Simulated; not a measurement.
Program: an electronic-structure code.

Input file:

```yaml
accuracy: low
crystal:
  lattice:
    - [7.113787, 0.0, 0.0]
    - [0.0, 7.113787, 0.0]
    - [0.0, 0.0, 7.113787]
  atoms:
    - { symbol: C, position: [0.70192754, 0.72546632, 1.06752129] }
    - { symbol: C, position: [0.77922988, 0.8014137, 0.93825315] }
    - { symbol: H, position: [0.84251327, 0.88635113, 0.83274662] }
    - { symbol: H, position: [0.64324702, 0.66274811, 1.18279106] }
    - { symbol: C, position: [0.79758492, 0.45644234, 0.49511309] }
    - { symbol: C, position: [0.66164581, 0.55728311, 0.49227778] }
    - { symbol: H, position: [0.53607697, 0.63505455, 0.52856319] }
    - { symbol: H, position: [0.91769302, 0.36355829, 0.47207706] }
    - { symbol: C, position: [0.58932598, 0.13908767, 0.29938196] }
    - { symbol: C, position: [0.56976674, 0.17015043, 0.13536425] }
    - { symbol: H, position: [0.55132663, 0.21686016, -0.00029207] }
    - { symbol: H, position: [0.61739931, 0.13009773, 0.44407668] }
    - { symbol: C, position: [0.25504154, 0.64338106, 0.7661074] }
    - { symbol: C, position: [0.21396681, 0.76128895, 0.65948754] }
    - { symbol: H, position: [0.19771016, 0.86532687, 0.54467197] }
    - { symbol: H, position: [0.28208081, 0.5224895, 0.83972235] }
    - { symbol: O, position: [0.22617951, 0.20031722, 0.42902823] }
    - { symbol: H, position: [0.35740842, 0.19021224, 0.36971087] }
    - { symbol: H, position: [0.14539046, 0.11685658, 0.35810158] }
    - { symbol: O, position: [0.20503356, 0.50180858, 0.16063129] }
    - { symbol: H, position: [0.20499489, 0.40839511, 0.26870496] }
    - { symbol: H, position: [0.07036125, 0.54677973, 0.15031514] }
    - { symbol: O, position: [0.01880188, 0.93645759, 0.30113262] }
    - { symbol: H, position: [-0.11111059, 0.92959312, 0.26485967] }
    - { symbol: H, position: [0.07122612, 0.81472674, 0.28493039] }
    - { symbol: O, position: [0.50750339, 0.09922984, 0.70154896] }
    - { symbol: H, position: [0.44716441, -0.00193822, 0.77553536] }
    - { symbol: H, position: [0.42069996, 0.19909331, 0.67425234] }
basis:
  ecutwfc: 420.0
kpoints:
  mp_grid: { grid: [1, 1, 1] }
hamiltonian:
  xc: pbe
scf:
  occupations: { method: fermi_dirac, width: 0.05 }
  lower_state_search: "off"
  max_iter: 81
md:
  timestep: 0.75
  n_steps: 25
  ensemble: nvt_langevin
  temperature: 500.0
  initial_velocities: maxwell_boltzmann
  seed: 744849
  pressure: 1.0
```

Command:

```bash
$ dft run input.yaml --threads 1 --pin off --max-ram 3072MiB --backend cpu --events-out ev --progress --plain --runs-dir out
```

Question: Does this input run?

Answer: The program refused the input.

```
Error: invalid value for `md.pressure`: only applies to ensemble: npt_langevin — drop it or switch ensemble
```

The PBE dynamics run behind this (28 atoms in its input) lasted 0.02 s of wall time on one thread of Intel Xeon 6975P-C (Granite Rapids). The host was shared, and the program was a development build.
